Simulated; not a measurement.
Reactions of CH7FSi2 (`C[SiH2][SiH2]F`).

Calculated with an electronic-structure code (gas phase, PBE0-D4/def2-TZVP geometries, no zero-point term in ΔE). CCSD(T)/CBS adds triple-zeta CCSD(T) − MP2 to the extrapolated MP2 energy (def2 sets, frozen cores). This one scheme is used for every species. Functionals use def2-TZVPP. For Ga outer-core shells are correlated without core-valence functions, which leaves a few kJ/mol of doubt a bond. Scalar relativity is left out up to krypton. One conformer a species, not always the lowest.

| reaction | ωB97X-V (eV) | CCSD(T)/CBS(def2) (eV) |
| --- | --- | --- |
| `C[SiH2][SiH2]F` + `C[SiH2]C` → `C[SiH2]C[SiH2]F` + `C[SiH3]` | -0.21 | -0.25 |
| `C[SiH2][SiH2]F` + `F[Si](Cl)(Cl)O[SiH3]` → `F[SiH2][Si](F)(Cl)Cl` + `C[SiH2]O[SiH3]` | 0.26 | 0.28 |
| `C[SiH2][SiH2]F` + `[SiH3]S` → `C[SiH2]S[SiH3]` + `F[SiH3]` | -0.75 | -0.81 |
| `C[SiH2][SiH2]F` + `CB(F)BCl` → `C[SiH](C)[SiH2]F` + `FBBCl` | 0.18 | 0.16 |
| `C[SiH2][SiH2]F` + `BN(B)C` → `BN(B)[SiH2]F` + `C[SiH2]C` | -1.30 | -1.38 |
| `C[SiH2][SiH2]F` + `OB[SiH]1SS1` → `OB[SiH2][SiH2]F` + `C[SiH]1SS1` | -0.12 | -0.10 |
| `C[SiH2][SiH2]F` + `BS` → `BS[SiH2]C` + `F[SiH3]` | -0.60 | -0.66 |
| `C[SiH2][SiH2]F` + `OB(O)O` → `C[SiH2]OB(O)O` + `F[SiH3]` | -1.07 | -1.11 |
| `C[SiH2][SiH2]F` + `[SiH3][GaH][Cl]` → `C[SiH2][SiH](F)Cl` + `[SiH3][GaH2]` | 0.28 | 0.30 |
| `C[SiH2][SiH2]F` → `F[SiH2]C[SiH3]` | -0.19 | -0.23 |

Largest T1 diagnostic: 0.015, for `OB[SiH]1SS1`.

Wall times of runs on species here (5 to 14 atoms): PBE0-D4/def2-TZVPP single point (26 runs), 0.55 to 7.5 s each on 2 to 4 threads, plus one NVIDIA H100 GPU for one of the runs; PBE0-D4/def2-TZVP vibrational analysis (22 runs), 7.5 s to 6.3 min each on 2 to 4 threads. They ran on various AMD EPYC, Arm Neoverse and Intel Xeon processors (where recorded). Some hosts and some GPUs were shared with other jobs. The program was a development build.
